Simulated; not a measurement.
Results of a calculation; reference values are marked as such.
Ge+, 31 electrons, occupied as [Ar] 3d10 4s2 5s1 (not the ground configuration).

Level of theory: scalar-relativistic Kohn-Sham, exchange-only LDA, spin-polarised, spherical densities, finite nucleus; open shells are filled with parallel spins first; Fermi nuclear charge, rms radius 4.0742 fm (a radial shooting solver on a logarithmic mesh with Libxc functionals).

Energy parts (eV):
part                   energy
total              -56941.171
kinetic             58006.203
electron-nucleus  -137037.224
Hartree             24084.434
exchange            -1994.585

Orbitals (lengths in bohr, moments of r in powers of bohr; r(90%) holds 90 % of the orbital's charge):
[
 {"orbital": "1s up", "occ.": "1", "eigenvalue (eV)": "-10952.55", "r(90%)": "0.0841", "<r^4>": "0.00002286"},
 {"orbital": "1s down", "occ.": "1", "eigenvalue (eV)": "-10952.54", "r(90%)": "0.0841", "<r^4>": "0.00002286"},
 {"orbital": "2s up", "occ.": "1", "eigenvalue (eV)": "-1381.393", "r(90%)": "0.326", "<r^4>": "0.004724"},
 {"orbital": "2s down", "occ.": "1", "eigenvalue (eV)": "-1381.386", "r(90%)": "0.326", "<r^4>": "0.004724"},
 {"orbital": "2p up", "occ.": "3", "eigenvalue (eV)": "-1209.998", "r(90%)": "0.300", "<r^4>": "0.003456"},
 {"orbital": "2p down", "occ.": "3", "eigenvalue (eV)": "-1209.991", "r(90%)": "0.300", "<r^4>": "0.003456"},
 {"orbital": "3s up", "occ.": "1", "eigenvalue (eV)": "-179.9051", "r(90%)": "0.937", "<r^4>": "0.3303"},
 {"orbital": "3s down", "occ.": "1", "eigenvalue (eV)": "-179.8895", "r(90%)": "0.936", "<r^4>": "0.3301"},
 {"orbital": "3p up", "occ.": "3", "eigenvalue (eV)": "-127.5666", "r(90%)": "0.998", "<r^4>": "0.4272"},
 {"orbital": "3p down", "occ.": "3", "eigenvalue (eV)": "-127.5477", "r(90%)": "0.998", "<r^4>": "0.4268"},
 {"orbital": "3d up", "occ.": "5", "eigenvalue (eV)": "-41.7409", "r(90%)": "1.25", "<r^4>": "1.165"},
 {"orbital": "3d down", "occ.": "5", "eigenvalue (eV)": "-41.7094", "r(90%)": "1.25", "<r^4>": "1.159"},
 {"orbital": "4s up", "occ.": "1", "eigenvalue (eV)": "-22.6876", "r(90%)": "2.95", "<r^4>": "32.28"},
 {"orbital": "4s down", "occ.": "1", "eigenvalue (eV)": "-22.4896", "r(90%)": "2.90", "<r^4>": "30.18"},
 {"orbital": "4p up", "occ.": "0", "eigenvalue (eV)": "-13.6315", "r(90%)": "3.75", "<r^4>": "83.78"},
 {"orbital": "4p down", "occ.": "0", "eigenvalue (eV)": "-13.2325", "r(90%)": "3.57", "<r^4>": "68.96"},
 {"orbital": "5s up", "occ.": "1", "eigenvalue (eV)": "-6.1942", "r(90%)": "7.41", "<r^4>": "1295"},
 {"orbital": "4d up", "occ.": "0", "eigenvalue (eV)": "-4.6027", "r(90%)": "7.20", "<r^4>": "1100"},
 {"orbital": "5s down", "occ.": "0", "eigenvalue (eV)": "-4.3632", "r(90%)": "7.78", "<r^4>": "1563"},
 {"orbital": "4d down", "occ.": "0", "eigenvalue (eV)": "-3.1123", "r(90%)": "7.14", "<r^4>": "1133"},
 {"orbital": "6s up", "occ.": "0", "eigenvalue (eV)": "-2.1944", "r(90%)": "14.7", "<r^4>": "20580"},
 {"orbital": "6s down", "occ.": "0", "eigenvalue (eV)": "-1.6497", "r(90%)": "18.0", "<r^4>": "45320"},
 {"orbital": "4f up", "occ.": "0", "eigenvalue (eV)": "-1.5032", "r(90%)": "13.5", "<r^4>": "14160"},
 {"orbital": "4f down", "occ.": "0", "eigenvalue (eV)": "-0.8658", "r(90%)": "25.3", "<r^4>": "167800"}
]

The highest occupied level is 5s up at -6.194 eV. The configuration is held as typed, so some empty levels lie below it. Summed over all electrons, <r^2> = 50.06 bohr^2, which gives a Langevin (diamagnetic) susceptibility term of -39.7 x 10^-6 cm^3/mol. The electron density at the nucleus is 3.194e+04 e/bohr^3 (large components only). The spin density at the nucleus is 3.005 e/bohr^3 (1s 0.018, 2s 0.007, 3s -0.020, 4s -0.300, 5s 3.301). Spin moment in Bohr magnetons: 1.

The run behind this needed 0.13 s of wall time on one thread (processor not recorded).
